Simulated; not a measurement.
Al2+, configuration [He] 2s2 2p4 3s1 4f2 (not the ground configuration).

All-electron calculation, scalar-relativistic Kohn-Sham, LDA (Slater exchange, VWN5 correlation), spin-polarised, spherical densities, point nucleus; open shells are filled with parallel spins first. Program: a radial shooting solver on a logarithmic mesh with Libxc functionals.

Energy parts (eV):
| part | energy |
|---|---|
| total | -6335.732 |
| kinetic | 6344.385 |
| electron-nucleus | -14531.003 |
| Hartree | 2264.520 |
| exchange-correlation | -413.633 |

Orbitals (lengths in bohr, moments of r in powers of bohr; <r^-3> diverges for s and p1/2; r(90%) holds 90 % of the orbital's charge):
orbital  occ.  eigenvalue (eV)   <r^-3>      <r^4>  r(90%)
1s up       1        -1601.528        -  0.0009912   0.216
1s down     1        -1597.463        -  0.0009828   0.215
2s up       1        -183.7611        -     0.2995   0.917
2s down     1        -176.9730        -     0.3118   0.927
2p up       3        -148.4925    43.21     0.2740   0.893
2p down     1        -140.9251    42.15     0.2928   0.909
3s up       1         -42.8448        -      18.29    2.56
3s down     0         -39.0784        -      19.66    2.61
4f up       2          -7.7617  0.02496      897.9    6.83
4f down     0          -6.2709  0.01744       1565    7.86

The highest occupied level is 4f up at -7.762 eV. The configuration is held as typed, so some empty levels lie below it. Summed over all electrons, <r^2> = 54.20 bohr^2, which gives a Langevin (diamagnetic) susceptibility term of -42.9 x 10^-6 cm^3/mol. Spin moment in Bohr magnetons: 5.

The calculation behind this needed 0.08 s of wall time on one thread of Arm Neoverse V2. The host was shared with other jobs, which can slow a run.
